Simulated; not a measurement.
Reaction (cleavage of the Zn–Ga bond): `[F][GaH][ZnH]` + `O[SiH2]F` → `F[SiH2][O][ZnH]` + `[F][GaH2]`

Gas-phase electronic energies from the program, PBE0-D4/def2-TZVP geometries. CCSD(T)/CBS adds triple-zeta CCSD(T) − MP2 to the extrapolated MP2 energy (def2 sets, frozen cores). DFT in def2-TZVPP. For Ga outer-core shells are correlated without core-valence functions, which leaves a few kJ/mol of doubt a bond. Scalar relativity is left out up to krypton. One conformer a species, not always the lowest.

```
             level  ΔE (eV)
            revPBE    -0.18
SCS-MP2/def2-QZVPP    -0.49
```

Q: What does CCSD(T)/CBS give? (An estimate is asked.)

A: the program gave: -0.38 eV. The listed levels differ from it by 0.20, -0.11 eV.

Largest T1 diagnostic among the species: 0.016.

From BLYP to BHLYP (50 % exact exchange), in def2-TZVPP and without D4, ΔE moves by −0.09 eV. Leaving LDA and LC-ωPBE aside and taking each functional with its dispersion term where it has one, the values, not all of them listed here, spread over 0.21 eV, from B97M-V to PBE-D4. LDA lies −0.08 eV from PBE without D4. At CCSD(T), def2-SVP lies −0.13 eV from the extrapolated value and def2-TZVPP −0.05 eV.

Wall-clock times of runs on species here (4 to 7 atoms): CCSD(T)/def2-SVP single point (2 runs), 0.85 to 2.3 s each; PBE0-D4/def2-TZVP vibrational analysis (4 runs), 27 to 86 s each. They ran on 2 threads of AMD EPYC 9B14 or Arm Neoverse V2 (where recorded). Some hosts were shared with other jobs. The program was a development build.
